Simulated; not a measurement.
All-electron atom: Tl III in [Xe] 4f14 5d10 6s1 (the NIST ground configuration).

Method: Dirac Kohn-Sham, PBEsol, spin-unpolarised, spherical densities, point nucleus; computed with a radial shooting solver on a logarithmic mesh with Libxc functionals.

Energy parts (Ry):
part                        energy
total                  -40564.7866
kinetic                 47021.3347
electron-nucleus      -102432.3067
Hartree                 15597.9922
exchange-correlation     -751.8068

Orbitals (lengths in bohr, moments of r in powers of bohr; r(90%) holds 90 % of the orbital's charge):
orbital  occ.  eigenvalue (Ry)      <r>       <r^4>      <r^2>  r(90%)
1s1/2       2        -6282.591  0.01632   3.757e-07  0.0003688  0.0299
2s1/2       2        -1118.744  0.06806  0.00005415   0.005548   0.107
2p1/2       2        -1073.857  0.05590  0.00003202   0.003912  0.0934
2p3/2       4        -922.0898  0.06469  0.00005096   0.005097   0.105
3s1/2       2        -267.9890   0.1770    0.001961    0.03599   0.261
3p1/2       2        -247.7758   0.1674    0.001703    0.03274   0.252
3p3/2       4        -214.0383   0.1835    0.002396    0.03911   0.275
3d3/2       4        -180.7288   0.1595    0.001577    0.02988   0.248
3d5/2       6        -173.5235   0.1644    0.001746    0.03160   0.255
4s1/2       2        -60.80625   0.3916     0.04334     0.1732   0.562
4p1/2       2        -52.10641   0.3932     0.04591     0.1761   0.571
4p3/2       4        -43.89680   0.4276     0.06383     0.2079   0.620
4d3/2       4        -29.71255   0.4335     0.07454     0.2172   0.646
4d5/2       6        -28.18119   0.4446     0.08226     0.2283   0.662
5s1/2       2        -10.92255   0.8776       1.078     0.8639    1.25
4f5/2       6         -9.86450   0.4646      0.1338     0.2595   0.740
4f7/2       8         -9.52642   0.4711      0.1416     0.2668   0.751
5p1/2       2         -8.00166   0.9414       1.492      1.000    1.36
5p3/2       4         -6.51014    1.036       2.205      1.212    1.50
5d3/2       4         -2.53926    1.334       7.390      2.072    2.03
5d5/2       6         -2.37322    1.384       8.609      2.230    2.11
6s1/2       1         -1.86826    2.264       49.33      5.754    3.27

The highest occupied level is 6s1/2 at -25.419 eV. The density falls to 0.001 e/bohr^3 at r = 3.60 bohr. For comparison, the ionisation energy in NIST's Atomic Spectra Database is 29.852 eV (measured). In exact Kohn-Sham theory the highest level is minus the ionisation energy, but local and semilocal functionals leave it too shallow, through self-interaction and a potential that decays too fast; potentials with the right tail come closer. Summed over all electrons, <r^2> = 44.10 bohr^2, which gives a Langevin (diamagnetic) susceptibility term of -34.9 x 10^-6 cm^3/mol.

Beside tabulated values, note that spin-unpolarised runs miss the spin-polarisation part of the exchange energy of open shells.

Timing: the run behind this took 0.21 s (wall time) on one thread (processor not recorded).
